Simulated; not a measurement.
## Redistribution: C2H4O + C2H4FI → C2H3IO + C2H5F

Gas-phase species: C2H4O (acetaldehyde) `CC=O`, singlet; C2H4FI (1-fluoro-2-iodoethane) `FCCI`, singlet; C2H3IO (acetyl iodide) `CC(=O)I`, singlet; C2H5F `CCF`, singlet. The partners trade H for I; both sit on C, so the bond types are kept.

Shapes, held fixed at every level: PBE0-D4/def2-TZVP. Flexible molecules stand in one conformer, not always the lowest. Programs: an electronic-structure code. The zero-point and thermal change to 298 K, harmonic and unscaled (PBE0-D4/def2-TZVP), is +0.7 kJ/mol.

Q: Estimate ΔH(298 K) of this reaction.

A: The highest level, CCSD(T)/def2-TZVPP, gives ΔH(298 K) = -39.2 kJ/mol; the levels span -61.2 to -27.8. The column of differences is taken from that level and isn't an error. No measured value is set beside it here. For atoms past krypton def2 sets carry core potentials with scalar relativity. Outer-core shells of I are correlated, in sets that cover them unevenly. CCSD(T)/def2-TZVPP lies outside the range of the other correlated levels here, so it shouldn't be taken on trust.

```
              level                   kind  ΔH(298 K) (kJ/mol)  less CCSD(T)/def2-TZVPP
        HF/def2-SVP           Hartree–Fock               -27.8                    +11.4
   SPW92/def2-TZVPP                    LDA               -61.2                    -22.0
B3LYP-D4/def2-TZVPP          global hybrid               -51.6                    -12.4
       MP2/def2-SVP    perturbation theory               -51.9                    -12.7
     MP2/def2-TZVPP    perturbation theory               -45.1                     -5.9
   CCSD(T)/def2-SVP  coupled cluster or CI               -45.8                     -6.6
 CCSD(T)/def2-TZVPP  coupled cluster or CI               -39.2                      0.0
```

Timing: 20 timed runs behind this (inputs of 7 to 8 atoms) needed 0.4 s to 2.1 min of wall time each (median 3.5 s), on 2 to 4 threads of Arm Neoverse V1 (where recorded). Of these: CCSD(T)/def2-SVP single point (4 runs), 0.55 to 5.5 s each; B3LYP-D4/def2-TZVPP single point (4 runs), 1 to 3.9 s each; CCSD(T)/def2-TZVPP single point (4 runs), 8.5 to 96 s each; PBE0-D4/def2-TZVP vibrational analysis (4 runs), 21 s to 2.1 min each. This isn't a like-for-like benchmark. Some hosts were shared, and the program was a development build.
